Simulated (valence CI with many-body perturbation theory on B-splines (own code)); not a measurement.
Sensitivity of CI+MBPT for Hs¹⁰²⁺

Computed by valence CI with perturbative core correlation (CI+MBPT): four valence electrons over a frozen Dirac-Fock core [He], radial functions for each j: 6 s, 6 p, 5 d, 3 f, 1 g, with the one-electron correlation potential Σ1 (screened to all orders), the two-electron term Σ2, the three-electron term Σ3, Breit, model QED; selected single and double excitations, second order for the rest, scaled by the run's own slope (own B-spline code, finite nucleus).

No measured spectrum was set against this ion. As an estimate, large intervals hold to a few tenths of a per cent, small ones and those within an open d or f shell to about a per cent.

The reference run has the lowest level (2s^2 2p1/2^2) J=0 and an ionisation energy of 47311.0 eV. Its largest variational space holds 7311 state functions.

Levels are named by their leading jj configuration (3d3/2^4 stands for four electrons in 3d with j = 3/2), which in mixed levels can hold well under half, so a name can repeat and another be missing. Letters in brackets count levels of one name in rising energy.

Changed runs:
A. Davidson tolerance 2e-05 → 0.001
B. scale of Σ1 1 → 0.9
C. lowest core n in screening and Σ2 1 → 1
D. start configuration 2s2 2p2 → 2s2 2p3 (bad on purpose)

Excitation energies of the reference run in eV, and shifts in cm⁻¹:

```tsv
Level	Reference	A	B	C
(2s^2 2p1/2 2p3/2) J=1	9157	0	-700	0
(2s^2 2p1/2 2p3/2) J=2	9168	0	-700	0
(2s 2p1/2^2 2p3/2) J=2	9710	0	+2.5	0
(2s 2p1/2^2 2p3/2) J=1	9866	0	+2.0	0
(2s^2 2p3/2^2) J=2	18432	0	-1398	0
(2s^2 2p3/2^2) J=0	18546	0	-1399	0
(2s 2p1/2 2p3/2^2) J=2 [a]	18845	0	-700	0
(2s 2p1/2 2p3/2^2) J=3	18884	0	-698	0
(2s 2p1/2 2p3/2^2) J=0	19029	0	-702	0
(2s 2p1/2 2p3/2^2) J=2 [b]	19063	0	-699	0
(2s 2p1/2 2p3/2^2) J=1 [a]	19065	0	-699	0
(2s 2p1/2 2p3/2^2) J=1 [b]	19071	0	-700	0
Ionisation energy (eV)	47311.0	0	-0.12	0
```

No effect on these energies: A, C.

Run D: It gave no result: the electrons of core and valence do not add up to the charge. The program said: "core and valence hold 7 electrons, the ion has 6".

Run times: 4 of the runs behind this took 4 to 4.5 s of wall time each, on one thread of Arm Neoverse V2. The hosts were shared with other jobs, which can slow a run.
